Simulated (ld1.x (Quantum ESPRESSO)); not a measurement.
Pseudopotential generation for gallium: PAW, LDA (PZ), scalar-relativistic.

```json
{
 "Element": "gallium",
 "Generator": "ld1.x (Quantum ESPRESSO) 7.5",
 "Type": "PAW",
 "Functional": "LDA (PZ)",
 "Relativity": "scalar-relativistic",
 "Frozen core": "[Ne] 3s2",
 "Valence charge": "19",
 "Reference configuration": "3p6 3d10 4s2 4p0.5 (charge +0.5)",
 "Partial waves": "4s (bound): rcut 1.15, rcutus 1.60 bohr; 4s channel at -0.4 Ry: rcut 1.15, rcutus 1.60 bohr; 3p (bound): rcut 1.30, rcutus 1.40 bohr; 4p (bound): rcut 1.30, rcutus 1.40 bohr; 3d (bound): rcut 1.15, rcutus 1.25 bohr; 3d channel at 0.9 Ry: rcut 1.15, rcutus 1.25 bohr",
 "Local potential": "all-electron potential smoothed inside 1.10 bohr (lloc = -1)",
 "Core correction": "a·sin(br)/r model core, default radius (core density twice the valence density)",
 "Augmentation charge": "BESSEL, radius 0.80 bohr"
}
```

Results:

- Cutoffs needed: 90 Ry and 160 Ry (the cutoffs (Ry, on a coarse ladder) from which the occupation-weighted sum of valence levels, in a spherical-Bessel basis at the reference potential, stays within 10 and 1 mRy of its value at 400 Ry)
- Ghost test: ghost state, extra bound levels that the all-electron valence spectrum of the same l lacks: s at -105.0 eV; a true bound ghost makes a file unfit for plane-wave use (spherical-Bessel basis up to 400 Ry, 20 bohr box)
- Configuration tests: test run stopped at test 1 of 9 (negative rho)
- Lowest eigenvalue of the overlap operator: 0.40 (d channel)

Generation and tests took about 0.97 s on one core of a shared server CPU.
